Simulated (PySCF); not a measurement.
**`C([SiH2]SCC)OC`, C₄H₁₂OSSi**

Geometry (Å), atoms numbered from 1 in this order:
```xyz
19

C     3.5117    0.4826   -0.5494
C     2.8860   -0.8418   -0.1631
S     1.4468   -0.6345    0.9523
Si   -0.0861   -0.1114   -0.4495
C    -1.7044   -0.0315    0.5309
O    -2.6990    0.2453   -0.4325
C    -3.9867    0.3548    0.1173
H     4.4005    0.3081   -1.1526
H     2.8127    1.0853   -1.1235
H     3.7977    1.0360    0.3414
H     2.5493   -1.3962   -1.0372
H     3.5902   -1.4529    0.3992
H    -0.1322   -1.1580   -1.4682
H     0.2008    1.1869   -1.0584
H    -1.6852    0.7554    1.2977
H    -1.9248   -0.9752    1.0490
H    -4.0385    1.1778    0.8411
H    -4.2807   -0.5743    0.6216
H    -4.6677    0.5530   -0.7083
```

The calculation used GIAO HCTH407/6-31G magnetisability, rotational g tensor and spin-rotation constants, non-relativistic, gas phase (PySCF 2.14.0). Geometry: GFN2-xTB.

Question: Give the nuclear spin-rotation constants along the inertial axes (H = +C I·J) beside the isotropic shieldings.

Answer: Rotational constants 5.7940, 0.6252, 0.5916 GHz. A star marks the isotopologue with that one atom substituted, in its own axes.
```tsv
atom	isotope	Caa (kHz)	Cbb (kHz)	Ccc (kHz)	mean (kHz)	σ (ppm)
H8	1H	-0.121	-0.056	-0.061	-0.080	31.6
H9	1H	-0.282	-0.031	-0.067	-0.127	31.5
H10	1H	-0.642	-0.056	-0.007	-0.235	31.6
H11	1H	-0.563	-0.055	-0.008	-0.208	30.5
H12	1H	-0.251	-0.027	-0.062	-0.113	30.1
H13	1H	-0.543	-0.059	0.015	-0.196	28.7
H14	1H	-0.542	-0.007	-0.031	-0.193	28.3
H15	1H	-0.582	-0.070	0.019	-0.211	29.5
H16	1H	-0.561	-0.006	-0.043	-0.203	29.5
H17	1H	-0.614	-0.068	0.020	-0.221	29.7
H18	1H	-0.592	-0.004	-0.043	-0.213	29.7
H19	1H	-0.295	-0.013	-0.058	-0.122	29.0
C1	13C*	0.787	0.080	0.071	0.313	177.3
C2	13C*	0.838	0.098	0.082	0.339	165.1
S3	33S*	0.674	0.115	0.112	0.300	701.7
Si4	29Si*	-2.800	-0.355	-0.321	-1.159	435.2
C5	13C*	0.922	0.117	0.137	0.392	135.0
O6	17O*	-0.496	-0.039	-0.040	-0.192	309.2
C7	13C*	0.769	0.137	0.131	0.346	134.8
```
For the geometry as given, no vibrational averaging.

Cost: a run of the PySCF calculation behind this (19 atoms in its input) took 22 s on one thread of Arm Neoverse V1, with a peak memory of 0.47 GiB. The host was shared with other jobs.
